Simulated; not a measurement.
Saddle point of CH$_{6}$F$_{2}$OSi, closed shell (CH₄F₂OSi ([CH3][O][SiH]([F])[F]) + H₂ → SiH₂F₂ ([F][SiH2][F]) + CH₄O ([CH3][OH]); bonds formed: Si1–H8, O2–H7; bonds broken: Si1–O2, H7–H8), PBE0-D4/def2-TZVP structure:

```
11
angstrom
Si 0.2630 0.2935 1.2618
O 0.4181 -0.0377 -0.4850
C -0.5654 -0.0823 -1.5234
F -0.9159 1.3744 0.9965
F -0.5866 -0.7926 2.0644
H 1.1831 1.1605 2.0198
H 1.1129 -0.7937 -0.0456
H 1.5064 -0.8685 1.0356
H -0.0543 -0.0024 -2.4816
H -1.1277 -1.0151 -1.4665
H -1.2336 0.7639 -1.3762
```

Energies are electronic, without zero-point energy. Barriers and step energies count from the start structure reached by relaxing down the imaginary mode; all methods use the PBE0-D4 structures, on which another method's saddle can fall below an end. Computed with an electronic-structure code (basis: def2-TZVPP, with def2-QZVPP for the basis limit); correlated methods freeze the cores. B3LYP uses VWN-RPA correlation. Extrapolation: Hartree–Fock as exp(−7.88 √X), correlation as X^−2.97.

```json
{"method": "SPW92", "barrier (kJ/mol)": "147.3", "step energy (kJ/mol)": "82.1"}
{"method": "PBE-D4", "barrier (kJ/mol)": "188.4", "step energy (kJ/mol)": "83.8"}
{"method": "BLYP-D4", "barrier (kJ/mol)": "213.7", "step energy (kJ/mol)": "91.2"}
{"method": "r2SCAN-D4", "barrier (kJ/mol)": "202.2", "step energy (kJ/mol)": "92.6"}
{"method": "B97M-V", "barrier (kJ/mol)": "209.5", "step energy (kJ/mol)": "90.6"}
{"method": "PBE0-D4", "barrier (kJ/mol)": "?", "step energy (kJ/mol)": "84.9"}
{"method": "B3LYP-D4", "barrier (kJ/mol)": "219.9", "step energy (kJ/mol)": "91.0"}
{"method": "r2SCAN0-D4", "barrier (kJ/mol)": "209.9", "step energy (kJ/mol)": "91.9"}
{"method": "BHLYP-D4", "barrier (kJ/mol)": "234.0", "step energy (kJ/mol)": "91.8"}
{"method": "CAM-B3LYP-D4", "barrier (kJ/mol)": "217.8", "step energy (kJ/mol)": "90.9"}
{"method": "wB97X-V", "barrier (kJ/mol)": "?", "step energy (kJ/mol)": "87.9"}
{"method": "wB97M-V", "barrier (kJ/mol)": "213.7", "step energy (kJ/mol)": "89.2"}
{"method": "B2PLYP", "barrier (kJ/mol)": "224.6", "step energy (kJ/mol)": "92.5"}
{"method": "PBE-QIDH", "barrier (kJ/mol)": "214.1", "step energy (kJ/mol)": "90.3"}
{"method": "RPA on PBE", "barrier (kJ/mol)": "225.1", "step energy (kJ/mol)": "87.2"}
{"method": "HF", "barrier (kJ/mol)": "?", "step energy (kJ/mol)": "92.7"}
{"method": "MP2", "barrier (kJ/mol)": "224.6", "step energy (kJ/mol)": "96.5"}
{"method": "CCSD", "barrier (kJ/mol)": "231.9", "step energy (kJ/mol)": "89.7"}
{"method": "CCSD(T)", "barrier (kJ/mol)": "224.4", "step energy (kJ/mol)": "90.8"}
```

Problem. Fill in the withheld barriers. (An estimate is asked for; the value comes from the calculation.)

Solution. Computed: HF 279.1; wB97X-V 216.2; PBE0-D4 200.7 kJ/mol. Each is the energy of the saddle less that of the start structure, by the same method.

For comparison, the barrier by CCSD(T) at an estimated basis limit (MP2 extrapolated from triple and quadruple zeta, plus CCSD(T) − MP2 in triple zeta) is 223.4 kJ/mol.

T1 diagnostic: at most 0.012.

Labels in which every atom is bracketed show which atoms are joined, not bond orders.

For scale, one of the runs: CCSD(T)/def2-TZVPP, 250 basis functions, launched by `dft run in.yaml --threads 8 --pin off --events-out ev --progress --plain --max-ram 19148MiB`. The run took 110 s on 8 CPU threads of an Arm Neoverse V1 (shared host), with 5.7 GiB of host memory at its peak.
